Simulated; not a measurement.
Consider the formal exchange of groups at the Si–C bond: `CC(=N)C[SiH3]` + `NC(F)S` → `NC(F)([SiH3])S` + `CC(C)=N`.

Program: an electronic-structure code. Geometries: PBE0-D4/def2-TZVP. ΔE: electronic, gas phase. CBS: MP2 limit from def2 TZ/QZ plus the TZ coupled-cluster correction, frozen cores. Each species was taken in one conformer, which may not be the lowest.

| species | SCS-MP2/def2-QZVPP energy (Eh) |
| --- | --- |
| `CC(=N)C[SiH3]` | -463.22011 |
| `NC(F)S` | -592.59370 |
| `NC(F)([SiH3])S` | -882.84565 |
| `CC(C)=N` | -172.96444 |

Problem. Work out ΔE.

Solution. ΔE = (-882.84565) + (-172.96444) − (-463.22011) − (-592.59370) = 0.00372 Eh = +9.8 kJ/mol. CCSD(T)/CBS gives +8.3 kJ/mol.

Largest T1 diagnostic among the species: 0.013.

From PBE to PBE0 (25 % exact exchange), in def2-TZVPP and without D4, ΔE moves by +3.9 kJ/mol. In def2-TZVPP, CCSD(T) changes the Hartree–Fock value by −6.9 kJ/mol (the triples alone add −1.5 kJ/mol) and MP2 changes it by −5.8 kJ/mol.

Wall-clock times of runs on species here (8 to 14 atoms): PBE0-D4/def2-TZVPP single point (4 runs), 2.5 to 7 s each; CCSD(T)/def2-TZVPP single point (4 runs), 62 s to 5.3 min each. They ran on 2 to 4 threads of various Arm Neoverse and Intel Xeon processors. The hosts were shared, and the program was a development build.
